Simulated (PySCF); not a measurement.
A GIAO shielding run with PySCF (density fitting, non-relativistic, gas phase) on SMILES COC[C@@H]1CN[SiH2]C1, C$_{5}$H$_{13}$NOSi:

```
$ OMP_NUM_THREADS=1 python probes_run.py task.json out

{"job": {"kind": "nmr", "xc": "PBE0", "basis": "pcSseg-1"}, "charge": 0, "multiplicity": 1}
C      3.081894    -0.684315     0.073849
O      1.693116    -0.559048     0.203386
C      1.194325     0.634979    -0.356070
C     -0.325027     0.686803    -0.204627
C     -0.755619     0.642245     1.263299
N     -2.179924     0.375549     1.262526
Si    -2.712414    -0.581598    -0.058009
C     -1.026896    -0.466465    -0.922063
H      3.606259     0.131468     0.588758
H      3.386688    -0.682172    -0.981039
H      3.354845    -1.634512     0.528870
H      1.461330     0.685924    -1.424551
H      1.653841     1.502752     0.147036
H     -0.673002     1.632775    -0.632178
H     -0.554459     1.598490     1.758918
H     -0.188776    -0.141385     1.781370
H     -2.609977     0.403900     2.171528
H     -3.082357    -1.972653     0.233665
H     -3.813412     0.109551    -0.736287
H     -1.067565    -0.287625    -1.994210
H     -0.451790    -1.377716    -0.763601
```

Hardware: 1 thread of an Arm Neoverse N1, shared host. The job also computes population analyses, field gradients, ring-centre shieldings.

Q: How large is the calculation?

A: 72 electrons, 208 basis functions and 1095 auxiliary functions.

Q: How long does it take, and how much memory does it need?

A: 72 s of wall time, with 14 SCF cycles and 4 response iterations; peak memory 1 GiB. Times on a shared host scatter by some tens of per cent.
